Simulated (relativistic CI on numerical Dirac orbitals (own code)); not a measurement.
Calculated at this level of theory: Dirac-Coulomb-Breit CI, separate exchange-only KLI orbitals for each configuration, model QED (radiative potential, 1s self-energy scaled to tabulated hydrogen-like ionisation energies), valence Slater integrals scaled by 0.85, P86 correlation energy added to each configuration (own radial code, finite nucleus).

Configuration list (outside the closed core [Xe] 4f14 5d10): 6s2.6p5, 6s2.6p4.6d, 6s.6p6, 6s2.6p4.7s, 6s2.6p4.7p, 6s2.6p4.8s, 6s2.6p4.7d, 6s2.6p4.5f, 6s2.6p4.8p, 6s2.6p4.9s, 6s2.6p4.6f, 6s2.6p4.8d, 6s2.6p4.9p, 6s2.6p4.5g, 6s.6p5.6d, 6s2.6p4.7f, 6s2.6p3.6d2, 6s2.6p2.6d3, 6s2.6p2.6d2.7s, 6s2.6p2.6d2.7p, 6s2.6p2.6d2.8s, 6s2.6p2.6d2.7d. Double excitations out of closed p, d and f shells are left out; levels of such configurations are missing from the list, as are those of other unlisted configurations, and high levels can miss mixing partners. These lack a partner that the ground configuration has and come out too high: 6s2.6p4.5f, 6s2.6p4.8p, 6s2.6p4.9s, 6s2.6p4.6f, 6s2.6p4.8d.

Correlation outside the listed configurations is missing or only estimated: errors of thousands of cm⁻¹ between configurations and terms are usual at this charge. Rates and lifetimes follow the computed energies and can be off by large factors. The fine structure of a lone outer electron comes out too small, for d and f at times inverted, and misplaced configurations move strength between like terms.

Outline of the computed level scheme of Rn II. Lowest level of each configuration: 6s2.6p5 2P°_3/2 at 0.0000 eV; 6s2.6p4.7s 4P_5/2 at 9.8727 eV; 6s2.6p4.6d 4D_5/2 at 11.1430 eV; 6s2.6p4.7p 4P°_3/2 at 12.1987 eV; 6s2.6p4.8s 4P_5/2 at 14.6020 eV; 6s2.6p4.7d 4D_7/2 at 15.0630 eV; 6s2.6p4.5f 4F°_9/2 at 15.6877 eV.

Some strong electric-dipole decays among the lowest 45 levels: 6s2.6p4.6d 2D_3/2 → 6s2.6p5 2P°_3/2 (2.4e+09 s⁻¹); 6s2.6p4.6d 2D_5/2 → 6s2.6p5 2P°_3/2 (2.2e+09 s⁻¹); 6s2.6p4.6d 2D_5/2 → 6s2.6p5 2P°_3/2 (2.0e+09 s⁻¹); 6s2.6p4.7s 2S_1/2 → 6s2.6p5 2P°_3/2 (1.6e+09 s⁻¹); 6s2.6p4.6d 2D_3/2 → 6s2.6p5 2P°_3/2 (1.5e+09 s⁻¹); 6s2.6p4.7s 2P_3/2 → 6s2.6p5 2P°_3/2 (1.0e+09 s⁻¹); 6s2.6p4.7s 2P_1/2 → 6s2.6p5 2P°_3/2 (7.8e+08 s⁻¹); 6s2.6p4.7s 2P_1/2 → 6s2.6p5 2P°_1/2 (6.5e+08 s⁻¹).

Rates of lines that live on the mixing of spin multiplicities can be off by large factors.

LS names give the leading component of a level, which can be under half, so a name can repeat, a term be missing and a line seem to break the LS rules.

Run time: the run behind this took 4.5 s of wall time on one thread of Arm Neoverse V1. The host was shared, so the time is rough.
